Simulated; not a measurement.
Species: Mc. Configuration: [Rn] 5f14 6d10 7s2 7p3 (a chosen configuration; the ground configuration is not known).

All-electron calculation, Dirac Kohn-Sham, LDA (Slater exchange, Perdew-Wang correlation), spin-unpolarised, spherical densities, finite nucleus; open shells are shared between the two j in proportion to 2j + 1; Fermi nuclear charge, rms radius 6.1 fm (estimated from 0.836 A^(1/3) + 0.57 fm). Program: a radial shooting solver on a logarithmic mesh with Libxc functionals.

Energy parts (eV):
total: -1386556.54
kinetic: 2042985.37
electron-nucleus: -3899125.05
Hartree: 489123.46
exchange-correlation: -19540.31

Orbitals (lengths in bohr, moments of r in powers of bohr; r(90%) holds 90 % of the orbital's charge):
1s1/2: occ. 2; eigenvalue (eV) -205745.9; r(90%) 0.0179; <r> 0.009327; small-component weight 2.20e-01
2s1/2: occ. 2; eigenvalue (eV) -42369.86; r(90%) 0.0621; <r> 0.03819; small-component weight 5.48e-02
2p1/2: occ. 2; eigenvalue (eV) -41439.21; r(90%) 0.0519; <r> 0.02929; small-component weight 5.58e-02
2p3/2: occ. 4; eigenvalue (eV) -28805.21; r(90%) 0.0706; <r> 0.04325; small-component weight 4.11e-02
3s1/2: occ. 2; eigenvalue (eV) -11427.43; r(90%) 0.152; <r> 0.1017; small-component weight 1.93e-02
3p1/2: occ. 2; eigenvalue (eV) -10939.82; r(90%) 0.144; <r> 0.09360; small-component weight 1.95e-02
3p3/2: occ. 4; eigenvalue (eV) -7871.039; r(90%) 0.178; <r> 0.1185; small-component weight 1.51e-02
3d3/2: occ. 4; eigenvalue (eV) -7073.885; r(90%) 0.157; <r> 0.1008; small-component weight 1.50e-02
3d5/2: occ. 6; eigenvalue (eV) -6568.157; r(90%) 0.166; <r> 0.1074; small-component weight 1.41e-02
4s1/2: occ. 2; eigenvalue (eV) -3310.590; r(90%) 0.314; <r> 0.2184; small-component weight 7.58e-03
4p1/2: occ. 2; eigenvalue (eV) -3064.590; r(90%) 0.311; <r> 0.2133; small-component weight 7.54e-03
4p3/2: occ. 4; eigenvalue (eV) -2182.256; r(90%) 0.373; <r> 0.2585; small-component weight 5.84e-03
4d3/2: occ. 4; eigenvalue (eV) -1792.353; r(90%) 0.368; <r> 0.2495; small-component weight 5.61e-03
4d5/2: occ. 6; eigenvalue (eV) -1654.276; r(90%) 0.384; <r> 0.2612; small-component weight 5.27e-03
4f5/2: occ. 6; eigenvalue (eV) -1143.286; r(90%) 0.365; <r> 0.2401; small-component weight 4.92e-03
4f7/2: occ. 8; eigenvalue (eV) -1102.286; r(90%) 0.372; <r> 0.2456; small-component weight 4.78e-03
5s1/2: occ. 2; eigenvalue (eV) -885.5858; r(90%) 0.605; <r> 0.4299; small-component weight 2.93e-03
5p1/2: occ. 2; eigenvalue (eV) -772.7658; r(90%) 0.617; <r> 0.4350; small-component weight 2.83e-03
5p3/2: occ. 4; eigenvalue (eV) -514.0292; r(90%) 0.739; <r> 0.5224; small-component weight 2.13e-03
5d3/2: occ. 4; eigenvalue (eV) -347.9909; r(90%) 0.790; <r> 0.5489; small-component weight 1.89e-03
5d5/2: occ. 6; eigenvalue (eV) -312.1223; r(90%) 0.826; <r> 0.5742; small-component weight 1.75e-03
5f5/2: occ. 6; eigenvalue (eV) -114.4469; r(90%) 0.973; <r> 0.6503; small-component weight 1.32e-03
5f7/2: occ. 8; eigenvalue (eV) -106.4935; r(90%) 0.996; <r> 0.6657; small-component weight 1.27e-03
6s1/2: occ. 2; eigenvalue (eV) -174.5833; r(90%) 1.21; <r> 0.8648; small-component weight 9.11e-04
6p1/2: occ. 2; eigenvalue (eV) -132.0310; r(90%) 1.29; <r> 0.9140; small-component weight 8.17e-04
6p3/2: occ. 4; eigenvalue (eV) -74.3086; r(90%) 1.61; <r> 1.136; small-component weight 5.43e-04
6d3/2: occ. 4; eigenvalue (eV) -24.4348; r(90%) 2.09; <r> 1.419; small-component weight 3.46e-04
6d5/2: occ. 6; eigenvalue (eV) -19.4662; r(90%) 2.26; <r> 1.522; small-component weight 3.01e-04
7s1/2: occ. 2; eigenvalue (eV) -18.2926; r(90%) 2.99; <r> 2.069; small-component weight 1.62e-04
7p1/2: occ. 1; eigenvalue (eV) -8.7644; r(90%) 3.72; <r> 2.501; small-component weight 1.07e-04
7p3/2: occ. 2; eigenvalue (eV) -3.5214; r(90%) 5.46; <r> 3.596; small-component weight 4.76e-05

The highest occupied level is 7p3/2 at -3.521 eV. The density falls to 0.001 e/bohr^3 at r = 4.91 bohr. The electron density at the nucleus is 4.587e+07 e/bohr^3. Summed over all electrons, <r^2> = 96.33 bohr^2, which gives a Langevin (diamagnetic) susceptibility term of -76.3 x 10^-6 cm^3/mol.

The run behind this needed 0.31 s of wall time on one thread (processor not recorded).
